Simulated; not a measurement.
Reactions of `N#[C][AlH2]`.

Gas-phase electronic energies from the program, PBE0-D4/def2-TZVP geometries. CCSD(T)/CBS adds triple-zeta CCSD(T) − MP2 to the extrapolated MP2 energy (def2 sets, frozen cores). Small cases extrapolate CCSD(T) itself. Functionals use def2-TZVPP. B3LYP here is the variant with VWN-RPA as its local correlation; programs differ in this. For Ga outer-core shells are correlated without core-valence functions, which leaves a few kJ/mol of doubt a bond. Scalar relativity is left out up to krypton. Each species was taken in one conformer, which may not be the lowest. Close contacts that the SMILES don't draw, and that count in the energies: S···Al 2.50 Å in `[AlH2][O]CS[SiH3]`.

```json
{"reaction": "`N#[C][AlH2]` + `[OH][GaH2]` → `[AlH2][O][GaH2]` + `C#N`", "CCSD(T)/CBS(def2) (kJ/mol)": "-81"}
{"reaction": "`N#[C][AlH2]` + `O[SiH2]N[SiH](O)F` → `N#[C][AlH][OH]` + `O[SiH](F)N[SiH3]`", "CCSD(T)/CBS(def2) (kJ/mol)": "-34"}
{"reaction": "`N#[C][AlH2]` + `[NH2][AlH2]` → `[NH2][AlH][AlH2]` + `C#N`", "CCSD(T)/CBS(def2) (kJ/mol)": "72"}
{"reaction": "`N#[C][AlH2]` + `OB1CC1` → `[AlH2][O]B1CC1` + `C#N`", "CCSD(T)/CBS(def2) (kJ/mol)": "?"}
{"reaction": "`N#[C][AlH2]` + `OCS[SiH3]` → `[AlH2][O]CS[SiH3]` + `C#N`", "CCSD(T)/CBS(def2) (kJ/mol)": "?"}
{"reaction": "`N#[C][AlH2]` + `O[SiH2]O` → `O[SiH2][O][AlH2]` + `C#N`", "CCSD(T)/CBS(def2) (kJ/mol)": "-91"}
{"reaction": "`N#[C][AlH2]` + `NC[SiH2]BF` → `NC[SiH2][AlH2]` + `N#CBF`", "CCSD(T)/CBS(def2) (kJ/mol)": "4"}
{"reaction": "`N#[C][AlH2]` + NH₃ → `N#CN` + `[AlH3]`", "CCSD(T)/CBS(def2) (kJ/mol)": "127"}
```

Question: Fill in the missing values. (An estimate is asked.)

Answer: the program gave: `N#[C][AlH2]` + `OB1CC1` → `[AlH2][O]B1CC1` + `C#N`: -73.1 kJ/mol; `N#[C][AlH2]` + `OCS[SiH3]` → `[AlH2][O]CS[SiH3]` + `C#N`: -88.8 kJ/mol.

Largest T1 diagnostic: 0.015, for `[OH][GaH2]`.

Extrapolated directly: `N#[C][AlH2]` + NH₃ → `N#CN` + `[AlH3]`.

Wall times of runs on species here (3 to 12 atoms): PBE0-D4/def2-TZVPP single point (21 runs), 0.3 to 14 s each on 2 to 4 threads, plus one NVIDIA H100 GPU for one of the runs; PBE0-D4/def2-TZVP vibrational analysis (15 runs), 3.6 s to 3 min each on 2 to 4 threads. They ran on various AMD EPYC, Arm Neoverse and Intel Xeon processors (where recorded). Some hosts and some GPUs were shared, and the program was a development build.
